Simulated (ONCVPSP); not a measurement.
**Scattering properties, ONCV potential for Bk (Z = 97)**

| Quantity | Value |
| --- | --- |
| Element | Bk |
| Generator | ONCVPSP 4.0.1 |
| Type | optimised norm-conserving Vanderbilt (ONCV) |
| Functional | PBE |
| Relativity | scalar-relativistic |
| Frozen core | [Xe] 4f14 5d10 |
| Valence charge | 19 |
| Reference configuration | 5f9 6s2 6p6 7s1.75 7p0.25 |
| Partial waves | 6s+7s: rc 2.30 bohr, ncon 4, nbas 8, qcut 5.1 1/bohr, 2 projectors; 6p+7p: rc 2.50 bohr, ncon 4, nbas 8, qcut 4.5 1/bohr, 2 projectors; d scattering state at 0.37 Ha: rc 2.45 bohr, ncon 3, nbas 8, qcut 4.5 1/bohr, 2 projectors, debl 0.7 Ha; 5f: rc 1.50 bohr, ncon 4, nbas 8, qcut 9.2 1/bohr, 2 projectors, debl 0.8 Ha |
| Local potential | polynomial inside 1.00 bohr (lpopt 5, dvloc0 0 Ha) |
| Core correction | Teter function, fcfact 5, rcfact 1.6 |

In the d channel the program set the typed energies aside and used 0.050, 0.750 Ha.

The phase is arctan(r·R′/R) of the radial function R(r), unwrapped; energies in Ha, scanned from -4 to 5 Ha. A pole is an energy at which the radial function vanishes at the test radius. The pseudo phase is shifted by a multiple of π to meet the all-electron one at the reference energy, and phase errors are pseudo minus all-electron; the curves can meet again beyond the range given. Levels narrower than the energy grid can be missing from the lists of poles.

**Question.** For each channel, where are the poles, and over which energies does the pseudopotential scatter like the atom?

**Answer.**

```tsv
channel	radius (bohr)	reference energy (Ha)	poles, all-electron	poles, pseudo	unbroken range about the reference energy with phases within 0.05 rad	phase error 1 Ha above the reference energy (rad)
s	2.33	-0.16	-1.88, 3.11	-1.88, 2.92	below 3.6	-0.003
p	2.54	-0.04	-0.62, 3.53	-0.62, 3.40	below 4.4	-0.005
d	2.49	0.05	0.97	0.97	the whole range	+0.000
f	1.53	-0.15	0.80	0.80	below 3.2	-0.000
```

Note: ghosts flagged at negative energy: s at -308.5 eV, p at -120.7 eV; GHOST(+) flagged for d at 17.7 eV. A true bound ghost makes a file unfit for plane-wave use.

Phases in the p channel:

```json
{"E (Ha)": "-3.98", "all-electron": "1.392", "pseudo": "1.392"}
{"E (Ha)": "-3.74", "all-electron": "1.384", "pseudo": "1.384"}
{"E (Ha)": "-3.50", "all-electron": "1.375", "pseudo": "1.375"}
{"E (Ha)": "-3.26", "all-electron": "1.363", "pseudo": "1.363"}
{"E (Ha)": "-3.02", "all-electron": "1.350", "pseudo": "1.350"}
{"E (Ha)": "-2.78", "all-electron": "1.334", "pseudo": "1.334"}
{"E (Ha)": "-2.54", "all-electron": "1.313", "pseudo": "1.313"}
{"E (Ha)": "-2.30", "all-electron": "1.286", "pseudo": "1.286"}
{"E (Ha)": "-2.06", "all-electron": "1.247", "pseudo": "1.247"}
{"E (Ha)": "-1.82", "all-electron": "1.186", "pseudo": "1.186"}
{"E (Ha)": "-1.58", "all-electron": "1.071", "pseudo": "1.071"}
{"E (Ha)": "-1.34", "all-electron": "0.756", "pseudo": "0.756"}
{"E (Ha)": "-1.10", "all-electron": "-0.504", "pseudo": "-0.504"}
{"E (Ha)": "-0.86", "all-electron": "-1.351", "pseudo": "-1.351"}
{"E (Ha)": "-0.62", "all-electron": "-1.574", "pseudo": "-1.574"}
{"E (Ha)": "-0.38", "all-electron": "-1.686", "pseudo": "-1.686"}
{"E (Ha)": "-0.14", "all-electron": "-1.773", "pseudo": "-1.773"}
{"E (Ha)": "0.10", "all-electron": "-1.865", "pseudo": "-1.865"}
{"E (Ha)": "0.34", "all-electron": "-1.988", "pseudo": "-1.988"}
{"E (Ha)": "0.58", "all-electron": "-2.197", "pseudo": "-2.197"}
{"E (Ha)": "0.82", "all-electron": "-2.627", "pseudo": "-2.629"}
{"E (Ha)": "1.06", "all-electron": "-3.398", "pseudo": "-3.404"}
{"E (Ha)": "1.30", "all-electron": "-3.996", "pseudo": "-4.002"}
{"E (Ha)": "1.54", "all-electron": "-4.275", "pseudo": "-4.280"}
{"E (Ha)": "1.78", "all-electron": "-4.418", "pseudo": "-4.422"}
{"E (Ha)": "2.02", "all-electron": "-4.503", "pseudo": "-4.508"}
{"E (Ha)": "2.26", "all-electron": "-4.560", "pseudo": "-4.565"}
{"E (Ha)": "2.50", "all-electron": "-4.602", "pseudo": "-4.608"}
{"E (Ha)": "2.74", "all-electron": "-4.635", "pseudo": "-4.641"}
{"E (Ha)": "2.98", "all-electron": "-4.662", "pseudo": "-4.670"}
{"E (Ha)": "3.22", "all-electron": "-4.685", "pseudo": "-4.695"}
{"E (Ha)": "3.46", "all-electron": "-4.706", "pseudo": "-4.719"}
{"E (Ha)": "3.70", "all-electron": "-4.726", "pseudo": "-4.743"}
{"E (Ha)": "3.94", "all-electron": "-4.746", "pseudo": "-4.769"}
{"E (Ha)": "4.18", "all-electron": "-4.766", "pseudo": "-4.800"}
{"E (Ha)": "4.42", "all-electron": "-4.788", "pseudo": "-4.840"}
{"E (Ha)": "4.66", "all-electron": "-4.813", "pseudo": "-4.902"}
{"E (Ha)": "4.90", "all-electron": "-4.844", "pseudo": "-5.020"}
```

The ONCVPSP run behind this took 7.7 s of wall time on one thread (processor not recorded).
